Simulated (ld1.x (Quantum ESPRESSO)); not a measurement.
Zr: PAW pseudisation with Wu–Cohen, scalar-relativistic reference atom.

Zr (Z = 40), PAW, made with ld1.x (Quantum ESPRESSO) 7.5 (Wu–Cohen, scalar-relativistic). Core [Kr], reference 4d2 5s2 5p0. Waves: 5s (bound): rcut 2.05, rcutus 2.60 bohr; 5s channel at 1.1 Ry: rcut 2.05, rcutus 2.60 bohr; 5p (bound, empty): rcut 1.50, rcutus 1.75 bohr; 5p channel at 0.55 Ry: rcut 1.50, rcutus 1.75 bohr; 4d (bound): rcut 1.40, rcutus 1.80 bohr; 4d channel at 4.85 Ry: rcut 1.40, rcutus 1.80 bohr. Local part: all-electron potential smoothed inside 2.60 bohr (lloc = -1). Core correction: Bessel-smoothed model core inside 1.00 bohr. Augmentation charge: PSQ, radius 1.20 bohr.

Q: Is the overlap operator S = 1 + Σ q|β⟩⟨β| positive definite (Bessel basis up to 400 Ry)?

A: No: its lowest eigenvalue is -5.740, in the s channel, so the generalised eigenproblem breaks down once the basis is large enough.

Test run stopped at test 1 of 7 (negative rho).

A Bessel basis up to 400 Ry misses an occupied level by 0.37 Ry, so cutoffs and ghosts were not judged. Its overlap operator is not positive definite in a basis up to 400 Ry (lowest eigenvalue s -5.74), so the file is unfit for use: the generalised eigenproblem breaks down once the basis is large enough, and its test numbers describe a broken file. The potential misses its own reference levels by up to 6.1 eV, so it is not fit for use.

Timing: the calculation behind this took 1.4 s (wall time) on one thread (processor not recorded).
